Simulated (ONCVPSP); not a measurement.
**Logarithmic derivatives: Am (Z = 95), ONCV**

```json
{
 "Element": "americium",
 "Generator": "ONCVPSP 4.0.1",
 "Type": "optimised norm-conserving Vanderbilt (ONCV)",
 "Functional": "PBE",
 "Relativity": "scalar-relativistic",
 "Frozen core": "[Xe] 4f14 5d10 5f6",
 "Valence charge": "11",
 "Reference configuration": "6s2 6p6 6d1 7s1.5 (charge +0.5)",
 "Partial waves": "6s+7s: rc 2.40 bohr, ncon 4, nbas 8, qcut 4.9 1/bohr, 2 projectors; 6p: rc 1.60 bohr, ncon 5, nbas 10, qcut 4.5 1/bohr, 2 projectors, debl 2.1 Ha; 6d: rc 3.16 bohr, ncon 4, nbas 8, qcut 4.2 1/bohr, 2 projectors, debl 2.3 Ha",
 "Local potential": "polynomial inside 1.30 bohr (lpopt 5, dvloc0 0 Ha)",
 "Core correction": "Teter function, fcfact 3.75, rcfact 1.8"
}
```

The phase is arctan(r·R′/R) of the radial function R(r), unwrapped; energies in Ha, scanned from -4 to 5 Ha. A pole is an energy at which the radial function vanishes at the test radius. The pseudo phase is shifted by a multiple of π to meet the all-electron one at the reference energy, and phase errors are pseudo minus all-electron; the curves can meet again beyond the range given. Levels narrower than the energy grid can be missing from the lists of poles. Where the grid stepped over a known ghost or core level, its pole and its step of π were put in at the level’s energy.

Question: For each channel, where are the poles, and over which energies does the pseudopotential scatter like the atom?

Answer:

```json
{"channel": "s", "radius (bohr)": "2.44", "reference energy (Ha)": "-0.26", "poles, all-electron": "-1.98, 2.60", "poles, pseudo": "-3.08, -1.98, 2.55", "unbroken range about the reference energy with phases within 0.05 rad": "-3.1 to 4.0", "phase error 1 Ha above the reference energy (rad)": "-0.001"}
{"channel": "p", "radius (bohr)": "1.62", "reference energy (Ha)": "-1.04", "poles, all-electron": "2.21", "poles, pseudo": "2.17, 2.81", "unbroken range about the reference energy with phases within 0.05 rad": "below 2.6", "phase error 1 Ha above the reference energy (rad)": "-0.000"}
{"channel": "d", "radius (bohr)": "3.21", "reference energy (Ha)": "-0.18", "poles, all-electron": "0.16, 2.64", "poles, pseudo": "0.16, 2.64, 4.26", "unbroken range about the reference energy with phases within 0.05 rad": "below 3.6", "phase error 1 Ha above the reference energy (rad)": "-0.004"}
```

Note: ghosts flagged at negative energy: s at -83.8 eV; GHOST(+) flagged for p at 73.2 eV, d at 117.2 eV. A true bound ghost makes a file unfit for plane-wave use.

Phases in the p channel:

```csv
E (Ha),all-electron,pseudo
-3.98,1.129,1.125
-3.74,1.090,1.085
-3.50,1.040,1.036
-3.26,0.978,0.974
-3.02,0.897,0.893
-2.78,0.789,0.785
-2.54,0.642,0.638
-2.30,0.439,0.435
-2.06,0.169,0.166
-1.82,-0.152,-0.153
-1.58,-0.467,-0.468
-1.34,-0.727,-0.727
-1.10,-0.921,-0.921
-0.86,-1.062,-1.062
-0.62,-1.166,-1.166
-0.38,-1.244,-1.244
-0.14,-1.305,-1.306
0.10,-1.354,-1.354
0.34,-1.394,-1.394
0.58,-1.427,-1.427
0.82,-1.456,-1.456
1.06,-1.481,-1.481
1.30,-1.503,-1.503
1.54,-1.523,-1.523
1.78,-1.541,-1.542
2.02,-1.558,-1.559
2.26,-1.574,-1.577
2.50,-1.589,-1.602
2.74,-1.603,-4.669
2.98,-1.618,-4.741
3.22,-1.632,-4.759
3.46,-1.647,-4.775
3.70,-1.661,-4.789
3.94,-1.677,-4.804
4.18,-1.693,-4.818
4.42,-1.711,-4.834
4.66,-1.730,-4.850
4.90,-1.751,-4.868
```

The phases are scanned on a grid, which can step over a narrow ghost, so a range of agreement may be shorter than given.

Time and hardware: the ONCVPSP run behind this took 7.2 s of wall time on one thread (processor not recorded).
